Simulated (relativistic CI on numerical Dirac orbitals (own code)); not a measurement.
## Fm XXIII: sensitivity of the levels to the model

Base calculation: Dirac-Coulomb-Breit CI, separate exchange-only KLI orbitals for each configuration, model QED (radiative potential, 1s self-energy scaled to tabulated hydrogen-like ionisation energies), unscaled Slater integrals.

Configurations in the expansion (outside the closed core [Kr] 4d10 4f14): 5s2.5p6.5d10, 5s2.5p6.5d9.5f, 5s2.5p6.5d9.6s, 5s2.5p6.5d9.5g, 5s2.5p5.5d10.5f, 5s2.5p6.5d9.6p, 5s2.5p6.5d9.6d, 5s2.5p5.5d10.5g, 5s.5p6.5d10.5f. Double excitations out of closed p, d and f shells are left out; levels of such configurations are missing from the list, as are those of other unlisted configurations, and high levels can miss mixing partners.

Variants: (1) P86 correlation estimate; (2) QED terms removed; (3) only the first 3 configurations. Shifts of the energy above 5s2.5p6.5d10 1S_0, in cm⁻¹, for the lowest level and the first level of each name with at least 55 % of one term (blank where a level changes its place among those of its configuration and J or its character, or is not in the variant):

```
               Level     Base    Δ(1)   Δ(2)    Δ(3)
   5s2.5p6.5d10 1S_0        0       0      0       0
 5s2.5p6.5d9.6s 3D_3  1103393   +8598  -3449    +267
5s2.5p6.5d9.5f 3P°_0  1138122   +1971   +184       0
5s2.5p6.5d9.5f 3P°_1  1151833   +1972   +168     +55
5s2.5p6.5d9.5f 3H°_5  1174456   +1974   +183   +1550
5s2.5p6.5d9.5f 3F°_3  1190466   +1982   +174    +774
5s2.5p6.5d9.5f 3H°_6  1191286   +1975    +81   +1963
5s2.5p6.5d9.5f 3F°_4  1217066   +1972    +80    +743
5s2.5p6.5d9.5f 3G°_5  1226593   +1972    +79    +515
 5s2.5p6.5d9.6s 3D_1  1239700   +8598  -3730    +325
5s2.5p6.5d9.5f 3D°_1  1254276   +1977    +19    +191
5s2.5p6.5d9.5f 3H°_4  1305484   +1973    -92   +1203
5s2.5p6.5d9.5f 3G°_3  1341305   +1989   -110    +445
5s2.5p6.5d9.6p 3F°_2  1523772  +11166  -1015        
5s2.5p6.5d9.5f 1P°_1  1582868           -294  -17337
5s2.5p6.5d9.6p 3F°_4  1676495  +11180   -762        
5s2.5p6.5d9.6p 1P°_1  1685387           -762        
5s2.5p6.5d9.6p 3D°_3  1693432  +11181   -762        
5s2.5p6.5d9.6p 3P°_0  1801968  +11181  -1044        
 5s2.5p6.5d9.6d 1P_1  2148306  +13241   -214        
 5s2.5p6.5d9.6d 3G_5  2151268  +13240   -216        
 5s2.5p6.5d9.6d 3D_3  2161903  +13240   -216
```

At this charge energies of transitions that change n are usually good to better than 1 %, and those within a shell (Δn = 0) to a few per cent.

Ionisation energy from the two ground configurations alone: base 616.39 eV; P86 correlation estimate 618.402 eV. The NIST ASD value (theoretical) is 616 eV.

LS names give the leading component of a level, which can be under half, so a name can repeat, a term be missing and a line seem to break the LS rules.

Time and hardware: 4 timed runs behind this took 0.39 to 1.3 s of wall time each, on one thread of Arm Neoverse N1. The hosts were shared, so the times are rough.
